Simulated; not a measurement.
`OP[SiH2][GaH2]` + `B1CN1` → `[GaH2][N]1BC1` + `OP[SiH3]`  (cleavage of the Ga–Si bond)

Computed with an electronic-structure code on PBE0-D4/def2-TZVP structures; ΔE is electronic, products minus reactants. CCSD(T)/CBS is the MP2 limit (def2-TZVPP, def2-QZVPP) plus CCSD(T) − MP2 in def2-TZVPP, frozen cores. This one scheme is used for every species. For Ga outer-core shells are correlated without core-valence functions, which leaves a few kJ/mol of doubt a bond. Scalar relativity is left out up to krypton. Each species was taken in one conformer, which may not be the lowest. Close contacts that the SMILES don't draw, and that count in the energies: Ga···O 2.19 Å in `OP[SiH2][GaH2]`.

| level | ΔE (kJ/mol) |
| --- | --- |
| CCSD(T)/def2-TZVPP | -15.0 |
| MP2/CBS(def2) | -21.6 |

Problem. What does CCSD(T)/CBS give? (Estimate.)

Solution. The calculation gave: -14.8 kJ/mol. The listed levels differ from it by -0.2, -6.8 kJ/mol.

Largest T1 diagnostic among the species: 0.014.

The D4 term adds +6.6 kJ/mol with B3LYP and +3.4 kJ/mol with PBE0; it sums over pairs of atoms, weighted by their polarisabilities, and B3LYP, whose exchange is more repulsive, gets the larger term. In def2-TZVPP, CCSD(T) changes the Hartree–Fock value by +30.9 kJ/mol (the triples alone add +3.8 kJ/mol) and MP2 changes it by +24.0 kJ/mol.

B3LYP here is the variant with VWN-RPA as its local correlation; programs differ in this.

CCSD(T)/CBS has its own doubt, a few kJ/mol and more with outer-core shells, so smaller differences from it don't rank the levels.

Wall-clock times of runs on species here (7 to 10 atoms): PBE0-D4/def2-TZVPP single point (4 runs), 1.1 to 5.5 s each; CCSD(T)/def2-QZVPP single point, 8.6 min. They ran on 2 threads of various AMD EPYC, Arm Neoverse and Intel Xeon processors. The hosts were shared, so the times are rough. The program was a development build.
